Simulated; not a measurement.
Species: C$_{2}$H$_{3}$NSi, SMILES `[C-]#[N+][C][SiH3]` (charge 0, multiplicity 3).

Problem. Give a relaxed geometry from the program with PBE0-D3(BJ)/def2-TZVP.

Solution. This is not unique; one that fits is the end point of this relaxation (other conformers can exist; outside a Z-matrix the atoms follow the SMILES, hydrogens last).
Cartesian coordinates (Å) in one orientation:
```xyz
7

C      3.071    -0.573    -0.163
N      1.894    -0.387     0.039
C      0.676    -0.206     0.302
Si    -1.068     0.211     0.008
H     -1.739     0.280     1.326
H     -1.688    -0.848    -0.829
H     -1.147     1.523    -0.683
```
